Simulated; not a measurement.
Consider the formal exchange of groups at a C–Si bond: `BCC(O)[SiH3]` + BH₃ → `BCC(B)O` + SiH₄.

Isolated molecules relaxed with PBE0-D4/def2-TZVP; ΔE leaves out vibrations. CBS: MP2 limit from def2 TZ/QZ plus the TZ coupled-cluster correction, frozen cores. This one scheme is used for every species. Functionals use def2-TZVPP. One conformer a species, not always the lowest.

Question: Is it downhill or uphill in electronic energy at CCSD(T)/CBS, and by how much? (Best estimate.)

Answer: the program gave: Downhill: ΔE = -0.23 eV.

Question: What do these levels give: PBE-D4, PBE0-D4, ωB97X-V, B2PLYP, CCSD/def2-TZVPP, MP2/def2-QZVPP? (An estimate is asked.)

Answer: the program gave: PBE-D4 -0.32, PBE0-D4 -0.29, ωB97X-V -0.25, B2PLYP -0.26, CCSD/def2-TZVPP -0.24, MP2/def2-QZVPP -0.22 eV.

Largest T1 diagnostic among the species: 0.011.

The D4 term adds +0.04 eV with B3LYP and +0.02 eV with PBE0; it sums over pairs of atoms, weighted by their polarisabilities, and B3LYP, whose exchange is more repulsive, gets the larger term.

B3LYP here is the variant with VWN-RPA as its local correlation; programs differ in this.

Wall-clock times of runs on species here (4 to 14 atoms): PBE0-D4/def2-TZVPP single point (4 runs), 0.45 to 4.5 s each; CCSD(T)/def2-TZVPP single point (4 runs), 0.85 s to 5.7 min each. They ran on 2 to 4 threads of Arm Neoverse V1 or Arm Neoverse V2 (where recorded). Some hosts were shared, so the times are rough. The program was a development build.
